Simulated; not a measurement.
Ge, configuration [Ar] 3d10 4s2 4p2 (the NIST ground configuration).

All-electron calculation, scalar-relativistic Kohn-Sham, RPBE, spin-polarised, spherical densities, point nucleus; open shells are filled with parallel spins first. Program: a radial shooting solver on a logarithmic mesh with Libxc functionals.

Energy parts (hartree):
| part | energy |
|---|---|
| total | -2099.08515 |
| kinetic | 2137.12148 |
| electron-nucleus | -5058.86097 |
| Hartree | 902.41853 |
| exchange-correlation | -79.76420 |

Orbitals (lengths in bohr, moments of r in powers of bohr; r(max) is where P^2 peaks; r(90%) holds 90 % of the orbital's charge):
orbital  occ.  eigenvalue (hartree)  r(90%)   <1/r>       <r^4>   r(max)
1s up       1             -402.8471  0.0840   32.39  0.00002274  0.03072
1s down     1             -402.8451  0.0840   32.39  0.00002274  0.03072
2s up       1             -50.41049   0.325   7.108    0.004689   0.1760
2s down     1             -50.41001   0.325   7.108    0.004689   0.1760
2p up       3             -44.03871   0.300   6.967    0.003441   0.1412
2p down     3             -44.03716   0.300   6.967    0.003441   0.1412
3s up       1              -6.18827   0.933   2.283      0.3259   0.5424
3s down     1              -6.18640   0.933   2.283      0.3254   0.5424
3p up       3              -4.24225   0.995   2.129      0.4234   0.5432
3p down     3              -4.23999   0.994   2.129      0.4214   0.5433
3d up       5              -1.06921    1.26   1.778       1.245   0.5042
3d down     5              -1.06415    1.24   1.784       1.177   0.5041
4s up       1              -0.44769    3.21  0.6139       45.77    1.764
4s down     1              -0.38947    3.22  0.6223       46.87    1.730
4p up       2              -0.16158    4.47  0.4561       179.0    2.228
4p down     0              -0.10372    4.79  0.4413       235.4    2.216

The highest occupied level is 4p up at -4.397 eV. For comparison, the ionisation energy in NIST's Atomic Spectra Database is 7.899 eV (measured). In exact Kohn-Sham theory the highest level is minus the ionisation energy, but local and semilocal functionals leave it too shallow, through self-interaction and a potential that decays too fast; potentials with the right tail come closer. Summed over all electrons, <r^2> = 40.98 bohr^2, which gives a Langevin (diamagnetic) susceptibility term of -32.5 x 10^-6 cm^3/mol.

Timing: the run behind this needed 0.2 s of wall time on one thread (processor not recorded).
